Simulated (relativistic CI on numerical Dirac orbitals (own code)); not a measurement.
## Slater and spin-orbit integrals, Po XXXV

These numbers are calculated, not measured: Dirac-Coulomb-Breit CI, orbitals from a KLI potential per configuration, a model potential for QED, unscaled Slater integrals (own radial code, finite nucleus).

Slater integrals F^k, G^k are unscaled and averaged over j, outside the closed core [Ar] 3d10 4p6; ζ comes from projecting the Hamiltonian with its Breit term on Σ l·s of the shell.

- 4s2.4d10.4f4: F^2(4f,4f) = 294140, F^4(4f,4f) = 192090, F^6(4f,4f) = 140590, ζ(4f) = 18318 cm⁻¹; <r>(4f) = 0.358, <r^2>(4f) = 0.1464 (bohr units).
- 4s2.4d10.4f3.5s: F^2(4f,4f) = 296710, F^4(4f,4f) = 193860, F^6(4f,4f) = 141920, ζ(4f) = 18689, G^3(4f,5s) = 39007 cm⁻¹; <r>(4f) = 0.3554, <r^2>(4f) = 0.1442, <r>(5s) = 0.6443, <r^2>(5s) = 0.4631 (bohr units).
- 4s2.4d10.4f3.5p: F^2(4f,4f) = 296860, F^4(4f,4f) = 193970, F^6(4f,4f) = 142010, ζ(4f) = 18727, F^2(4f,5p) = 119970, G^2(4f,5p) = 34661, G^4(4f,5p) = 33449, ζ(5p) = 302480 cm⁻¹; <r>(4f) = 0.3552, <r^2>(4f) = 0.1441, <r>(5p) = 0.6794, <r^2>(5p) = 0.5168 (bohr units).

Averages of the first 10 configurations, taken without configuration mixing, which lowers the lowest level and can move excited configurations by several eV; other configurations of the list can lie among them:

```
     Configuration  Parity  States  Average energy above the lowest level (eV)
      4s2.4d10.4f4    even    1001                                        27.5
   4s2.4d10.4f3.5s     odd     728                                       260.6
   4s2.4d10.4f3.5p    even    2184                                       357.0
  4s2.4d10.4f2.5s2    even      91                                       506.9
4s2.4d10.4f2.5s.5p     odd    1092                                       599.8
   4s2.4d10.4f3.5d     odd    3640                                       475.9
       4s.4d10.4f5     odd    4004                                       848.1
  4s2.4d10.4f2.5p2    even    1365                                       699.6
4s2.4d10.4f2.5s.5d    even    1820                                       721.5
   4s2.4d9.4f3.5s2     odd    3640                                       784.8
```

The run behind this needed 2.3 s on one thread (processor not recorded).
